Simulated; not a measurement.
Nudged elastic band run: C2H5FSSi

Input file:

```yaml
crystal:
  periodic: [false, false, false]
  atoms:
    - { symbol: F, position_ang: [-1.91092, -0.08311, 0.015146] }
    - { symbol: C, position_ang: [-0.532676, 0.09326, -0.233058] }
    - { symbol: Si, position_ang: [0.507993, -1.289554, 0.586981] }
    - { symbol: C, position_ang: [-0.117853, 1.498841, -0.379089] }
    - { symbol: S, position_ang: [-0.120402, 0.557023, -2.033713] }
    - { symbol: H, position_ang: [0.170378, -1.344404, 2.049103] }
    - { symbol: H, position_ang: [1.954516, -0.943551, 0.400101] }
    - { symbol: H, position_ang: [0.169572, -2.590721, -0.069269] }
    - { symbol: H, position_ang: [-0.90068, 2.245991, -0.302325] }
    - { symbol: H, position_ang: [0.863172, 1.805023, -0.031076] }
basis:
  gaussian: { orbitals: "6-31G" }
hamiltonian:
  xc: pbe0
neb:
  order_check: false
  images: 7
  f_tol: 0.03
  max_iterations: 39
  final_atoms:
    - { symbol: F, position_ang: [-1.9442045, 0.05785303, 0.98404475] }
    - { symbol: C, position_ang: [-0.74135307, 0.08723649, 0.2655974] }
    - { symbol: Si, position_ang: [0.38974348, -1.41240489, 0.6406035] }
    - { symbol: C, position_ang: [-0.55829262, 1.12074906, -0.55710071] }
    - { symbol: S, position_ang: [0.87161336, 1.18696921, -1.68000015] }
    - { symbol: H, position_ang: [-0.06420129, -1.9649027, 1.95730479] }
    - { symbol: H, position_ang: [1.81801054, -0.97000949, 0.71890002] }
    - { symbol: H, position_ang: [0.23777547, -2.45845402, -0.42474108] }
    - { symbol: H, position_ang: [-1.30028874, 1.90628535, -0.64885352] }
    - { symbol: H, position_ang: [1.37429736, 2.39547595, -1.252954] }
  initial_path:
    images:
      - { positions_ang: [[-1.91092, -0.08311, 0.015146], [-0.532676, 0.09326, -0.233058], [0.507993, -1.289554, 0.586981], [-0.117853, 1.498841, -0.379089], [-0.120402, 0.557023, -2.033713], [0.170378, -1.344404, 2.049103], [1.954516, -0.943551, 0.400101], [0.169572, -2.590721, -0.069269], [-0.90068, 2.245991, -0.302325], [0.863172, 1.805023, -0.031076]] }
      - { positions_ang: [[-1.92269621, -0.115598, -0.02946042], [-0.55874103, 0.08218484, -0.22548749], [0.47966238, -1.28405832, 0.58665458], [-0.12316407, 1.49898838, -0.30456226], [-0.09487797, 0.60929448, -1.94172169], [0.13663918, -1.3680143, 2.04355388], [1.93843713, -0.92794578, 0.45395706], [0.21124052, -2.58386791, -0.07278283], [-0.92411671, 2.24568507, -0.2177591], [0.94071679, 1.79212955, -0.28959073]] }
      - { positions_ang: [[-1.93447242, -0.14808601, -0.07406685], [-0.58480607, 0.07110968, -0.21791699], [0.45133176, -1.27856264, 0.58632816], [-0.12847515, 1.49913577, -0.23003553], [-0.06935393, 0.66156596, -1.84973039], [0.10290036, -1.3916246, 2.03800477], [1.92235825, -0.91234057, 0.50781312], [0.25290904, -2.57701482, -0.07629665], [-0.94755342, 2.24537914, -0.1331932], [1.01826158, 1.7792361, -0.54810546]] }
      - { positions_ang: [[-1.94624863, -0.18057401, -0.11867327], [-0.6108711, 0.06003452, -0.21034648], [0.42300114, -1.27306696, 0.58600174], [-0.13378622, 1.49928315, -0.15550879], [-0.0438299, 0.71383743, -1.75773908], [0.06916155, -1.4152349, 2.03245565], [1.90627938, -0.89673535, 0.56166919], [0.29457755, -2.57016173, -0.07981048], [-0.97099014, 2.2450732, -0.0486273], [1.09580637, 1.76634265, -0.80662018]] }
      - { positions_ang: [[-1.95802484, -0.21306202, -0.16327969], [-0.63693614, 0.04895937, -0.20277597], [0.39467052, -1.26757129, 0.58567532], [-0.13909729, 1.49943053, -0.08098206], [-0.01830586, 0.76610891, -1.66574777], [0.03542273, -1.4388452, 2.02690654], [1.89020051, -0.88113013, 0.61552525], [0.33624607, -2.56330864, -0.08332431], [-0.99442685, 2.24476727, 0.0359386], [1.17335116, 1.75344919, -1.06513491]] }
      - { positions_ang: [[-1.95456975, -0.14533325, 0.12355142], [-0.66304037, 0.05852865, -0.08568263], [0.39343876, -1.30377969, 0.59940737], [-0.24389612, 1.40476017, -0.20001172], [0.20417394, 0.87132399, -1.66931087], [0.01051672, -1.57035958, 2.0095061], [1.87215301, -0.90334997, 0.64136894], [0.31162842, -2.53709498, -0.1686785], [-1.07089232, 2.16014679, -0.13525943], [1.22358771, 1.91395588, -1.11208968]] }
      - { positions_ang: [[-1.95111467, -0.07760449, 0.41038253], [-0.68914461, 0.06809793, 0.03141071], [0.392207, -1.33998809, 0.61313941], [-0.34869495, 1.3100898, -0.31904138], [0.42665375, 0.97653906, -1.67287396], [-0.01438928, -1.70187395, 1.99210566], [1.85410552, -0.92556981, 0.66721264], [0.28701077, -2.51088133, -0.25403269], [-1.14735779, 2.07552631, -0.30645746], [1.27382426, 2.07446257, -1.15904445]] }
      - { positions_ang: [[-1.94765958, -0.00987573, 0.69721364], [-0.71524884, 0.07766721, 0.14850405], [0.39097524, -1.37619649, 0.62687145], [-0.45349378, 1.21541943, -0.43807105], [0.64913355, 1.08175414, -1.67643706], [-0.03929529, -1.83338833, 1.97470522], [1.83605803, -0.94778965, 0.69305633], [0.26239312, -2.48466767, -0.33938688], [-1.22382326, 1.99090583, -0.47765549], [1.32406081, 2.23496926, -1.20599923]] }
      - { positions_ang: [[-1.9442045, 0.05785303, 0.98404475], [-0.74135307, 0.08723649, 0.2655974], [0.38974348, -1.41240489, 0.6406035], [-0.55829262, 1.12074906, -0.55710071], [0.87161336, 1.18696921, -1.68000015], [-0.06420129, -1.9649027, 1.95730479], [1.81801054, -0.97000949, 0.71890002], [0.23777547, -2.45845402, -0.42474108], [-1.30028874, 1.90628535, -0.64885352], [1.37429736, 2.39547595, -1.252954]] }
```

Command:

```bash
$ dft run input.yaml --threads 1 --pin off --max-ram 2048MiB --backend cpu --events-out ev --progress --plain --runs-dir out
```

Output, in part (warnings, iteration lines, the closing report on the highest movable image, with atoms numbered from 0):

```
NEB end point (image 0): max|allowed force component| = 1.264e-2 eV/Å (the criterion of neb.relax_end_points is 1.000e-2)
NEB end point (image 8): max|allowed force component| = 9.168e-3 eV/Å (the criterion of neb.relax_end_points is 1.000e-2)
NEB iter   1: max|band force component| = 1.118e1 eV/Å  barrier→ = 6.3123 eV  barrier← = 6.0570 eV  Δτ_max = 0.2000 Å  (221 SCF iters)
NEB iter   2: max|band force component| = 6.089e0 eV/Å  barrier→ = 5.4370 eV  barrier← = 5.1817 eV  Δτ_max = 0.1966 Å  (214 SCF iters)
NEB iter   3: max|band force component| = 3.339e0 eV/Å  barrier→ = 4.0533 eV  barrier← = 3.7980 eV  Δτ_max = 0.1980 Å  (197 SCF iters)
NEB iter   4: max|band force component| = 2.459e0 eV/Å  barrier→ = 4.0181 eV  barrier← = 3.7628 eV  Δτ_max = 0.1963 Å  (199 SCF iters)
NEB iter   5: max|band force component| = 1.113e0 eV/Å  barrier→ = 3.7910 eV  barrier← = 3.5357 eV  Δτ_max = 0.1617 Å  (198 SCF iters)
NEB iter   6: max|band force component| = 1.170e0 eV/Å  barrier→ = 3.6800 eV  barrier← = 3.4247 eV  Δτ_max = 0.0819 Å  (199 SCF iters)
NEB iter   7: max|band force component| = 5.726e-1 eV/Å  barrier→ = 3.6341 eV  barrier← = 3.3787 eV  Δτ_max = 0.1344 Å  (187 SCF iters)
NEB iter   8: max|band force component| = 5.614e-1 eV/Å  barrier→ = 3.6244 eV  barrier← = 3.3690 eV  Δτ_max = 0.0469 Å  (190 SCF iters)
NEB iter   9: max|band force component| = 3.625e-1 eV/Å  barrier→ = 3.6175 eV  barrier← = 3.3622 eV  CI = image 3  Δτ_max = 0.1603 Å  (189 SCF iters)
NEB iter  10: max|band force component| = 3.050e-1 eV/Å  barrier→ = 3.6588 eV  barrier← = 3.4035 eV  CI = image 3  Δτ_max = 0.0854 Å  (196 SCF iters)
NEB iter  11: max|band force component| = 3.258e-1 eV/Å  barrier→ = 3.6509 eV  barrier← = 3.3956 eV  CI = image 3  Δτ_max = 0.0431 Å  (190 SCF iters)
NEB iter  12: max|band force component| = 1.597e-1 eV/Å  barrier→ = 3.6487 eV  barrier← = 3.3934 eV  CI = image 3  Δτ_max = 0.0290 Å  (178 SCF iters)
NEB iter  13: max|band force component| = 6.359e-2 eV/Å  barrier→ = 3.6474 eV  barrier← = 3.3921 eV  CI = image 3  Δτ_max = 0.0055 Å  (182 SCF iters)
NEB iter  14: max|band force component| = 4.812e-2 eV/Å  barrier→ = 3.6472 eV  barrier← = 3.3919 eV  CI = image 3  Δτ_max = 0.0074 Å  (155 SCF iters)
NEB iter  15: max|band force component| = 3.194e-2 eV/Å  barrier→ = 3.6471 eV  barrier← = 3.3918 eV  CI = image 3  Δτ_max = 0.0045 Å  (159 SCF iters)
NEB iter  16: max|band force component| = 1.985e-2 eV/Å  barrier→ = 3.6470 eV  barrier← = 3.3917 eV  CI = image 3  Δτ_max = 0.0000 Å  (330 SCF iters)
Total energy: -23564.45321594 eV, -865.9776831257 hartree
Atom 0 at    -1.884690    -0.203562    -0.255359 Å, force     0.010847     0.001696     0.000456 eV/Å
Atom 1 at    -0.518888     0.186391    -0.101812 Å, force    -0.017806    -0.010665    -0.002843 eV/Å
Atom 2 at     0.481663    -1.269497     0.657934 Å, force    -0.005184    -0.000770    -0.001810 eV/Å
Atom 3 at    -0.220836     1.571503     0.170471 Å, force     0.003155     0.007737     0.002945 eV/Å
Atom 4 at     0.166093     0.748958    -1.913097 Å, force     0.003540     0.003068     0.003276 eV/Å
Atom 5 at     0.027568    -1.431750     2.078556 Å, force     0.000617     0.000398     0.000472 eV/Å
Atom 6 at     1.935792    -0.924882     0.596260 Å, force     0.004041     0.000919    -0.000631 eV/Å
Atom 7 at     0.182526    -2.506083    -0.132084 Å, force     0.000290     0.002480     0.001859 eV/Å
Atom 8 at    -1.130788     2.194752     0.074046 Å, force     0.000755    -0.003053     0.000690 eV/Å
Atom 9 at     1.044660     1.582968    -1.172114 Å, force    -0.000256    -0.001812    -0.004413 eV/Å
Dipole moment:     0.248161    -0.064984     0.078194 e Å
```

The run converged. Neighbouring images differ by up to 2.0 eV, so the band resolves the path poorly. A vibrational analysis at the climbing image gives one clearly imaginary mode, 829i cm⁻¹: a first-order saddle point. The orbitals stay closed-shell, which can raise the energy where a bond breaks towards radicals; this wasn't checked here. Limits of this set-up: no polarisation functions.

Final band (atoms are numbered from 1 in the order of the input):

```tsv
image	path coordinate (Å)	energy (eV)	C2–S5 (Å)	C4–H10 (Å)	S5–H10 (Å)
0	0.00	0.00	1.90	1.09	2.56
1	0.54	0.42	1.91	1.08	2.27
2	1.09	2.40	1.98	1.26	1.79
3	1.63	3.65	2.02	1.85	1.42
4	2.23	3.19	2.23	2.21	1.35
5	2.82	1.62	2.46	2.44	1.35
6	3.42	0.67	2.65	2.52	1.37
7	4.02	0.31	2.74	2.47	1.38
8	4.62	0.26	2.76	2.42	1.38
```

Time of the run: 6.8 min on 1 CPU thread of a shared host.
